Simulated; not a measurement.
Here is a job for the program.
Input:
```yaml
crystal:
  periodic: [false, false, false]
  atoms:
    - {symbol: Ge, position_ang: [0.03708706, -0.04229772, 0.71659349]}
    - {symbol: Cl, position_ang: [1.00471861, 1.32222639, -0.65255028]}
    - {symbol: Cl, position_ang: [-1.07452955, -1.24260715, -0.69633159]}
basis:
  gaussian:
    orbitals: cc-pVDZ
hamiltonian:
  xc: hf
magnetization: {spin_polarized: false}
correlation: {active_space: {window: {electrons: 2, orbitals: 4}}}
```

Estimate the number of basis functions that CASSCF(2,4)/cc-pVDZ returns for this input.

63

What is the computed total energy (CASSCF(2,4)/cc-pVDZ)?

-2994.459083 Ha
